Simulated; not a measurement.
CH₄FOSb (`O[CH](F)[SbH2]`). The species carries charge 0 and has multiplicity 1. Sb takes the def2 core potential.

```xyz
8

O    -1.162   -0.432    0.727
C    -0.103    0.428    0.707
F     0.792    0.121    1.725
Sb    1.103    0.453   -1.148
H    -0.887   -1.289    0.385
H    -0.497    1.424    0.919
H     1.050   -1.260   -1.190
H    -0.297    0.555   -2.126
```

(1) What are the harmonic wavenumbers in cm⁻¹ at PBE0-D4/def2-TZVP (finite differences of forces, unscaled)? (Best estimate.)

(2) Is this a minimum?

(3) Give the ideal-gas thermochemistry at 298.15 K and 1 bar (rigid rotor, harmonic oscillator; point group C1, symmetry number 1).

(4) Rotational constants (cm⁻¹)?

Answers

(1) Computed: 116, 210, 240, 418, 448, 578, 602, 695, 833, 994, 1144, 1223, 1325, 1421, 1942, 1964, 3095, 3830.

(2) Yes, all 18 modes are real.

(3) Zero-point energy 126.1 kJ/mol; H(298) − E = 143.6 kJ/mol; entropy 328.4 J/(mol·K), of which translation 173.1, rotation 111.9, vibration 43.4; G(298) − E = 45.7 kJ/mol.

(4) 0.2927, 0.06745, 0.05803.

Wall times of runs on this molecule (8 atoms): PBE0-D4/def2-TZVP relaxation, 26 s; PBE0-D4/def2-TZVP vibrational analysis, 80 s. They ran on 4 threads (processor not recorded). The program was a development build.
